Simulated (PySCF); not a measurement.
# Two-dimensional NMR puzzle

Compound of formula C5H6N2. Correlations simulated from computed shifts and couplings:

HSQC (one-bond C–H):
| δH | δC | 1J(C,H) (Hz) |
| --- | --- | --- |
| 8.00 | 133.7 | 183 |
| 7.86 | 137.1 | 189 |
| 6.78 | 121.9 | 168 |
| 6.60 | 115.1 | 164 |

COSY cross peaks (|J| ≥ 2 Hz):
| δH | δH | abs. J (Hz) | bonds |
| --- | --- | --- | --- |
| 8.00 | 6.60 | 3.0 | 4 |
| 7.86 | 6.78 | 5.2 | 3 |
| 6.78 | 6.60 | 8.9 | 3 |

HMBC (two and three bonds, |J| ≥ 2.5 Hz):
| δH | δC [abs. J in Hz] |
| --- | --- |
| 8.00 | 141.7 [7.7], 137.1 [11.7], 115.1 [4.8] |
| 7.86 | 133.7 [12.8], 121.9 [10.7], 115.1 [7.4] |
| 6.78 | 141.7 [7.7], 137.1 [3.4] |
| 6.60 | 137.1 [7.0], 133.7 [4.8] |

Carbons without hydrogens: δ 141.7.

[PySCF 2.14: spin–spin couplings from B3LYP/pcJ-1 (spin–dipole term only in couplings to heteroatoms); NMR shieldings at KT2/pcSseg-2/GIAO; geometry: PBE0-D3(BJ)/def2-SVP; fast rotation and ring inversion assumed for equivalent nuclei; non-relativistic Hamiltonian; gas phase; one computed conformer]

Chemical shifts δ = σref − σ; 1H (31.18 ppm), 13C (182.28 ppm) against TMS, all at this level.

Exchangeable hydrogens are left out of these lists, and C,H couplings along chains are those of one rotamer, so weak HMBC peaks may be missing or extra.

Which molecule is this?

## Answers

SMILES C1=CN=CC(N)=C1.

Atom-mapped SMILES (the numbers label the heavy atoms): `[NH2:1][c:2]1[cH:3][cH:4][cH:5][n:6][cH:7]1` (H(Xn): hydrogen on atom n).

1. δC 141.7 is C2, an aromatic carbon bearing nitrogen.
2. δC 137.1 is C5, an aromatic CH next to a ring nitrogen (δH 7.86).
3. δC 133.7 is C7, an aromatic CH next to a ring nitrogen (δH 8.00).
4. δC 121.9 is C4, an aromatic CH (δH 6.78).
5. δC 115.1 is C3, an aromatic CH (δH 6.60).
6. HMBC from δH 8.00 reaches the proton-free carbon C2.
7. HMBC from δH 6.78 reaches the proton-free carbon C2.
8. COSY links 8.00–6.60, 7.86–6.78, 6.78–6.60.

This is the structure that produced the data.

OH/NH shifts are gas-phase values; hydrogen bonding in solution moves them, usually downfield. Unscaled 3J(H,H) at this level run about 10 % above measured values. Shifts are as computed. Against solution values, carbons near 30 ppm lie about +3 ppm off and those near 130 ppm about -1 ppm. Of 1211 compounds with measured shifts, 218 miss one by over three times the rms of a fit or turn the order of signals round; such compounds aren't used in these exercises.

Wall time of the runs with 13 atoms in the input: B3LYP/pcJ-1 indirect spin-spin coupling, 38 s; KT2/pcSseg-2 NMR shielding, 61 s. They ran on one thread (processor not recorded). This isn't a like-for-like benchmark.
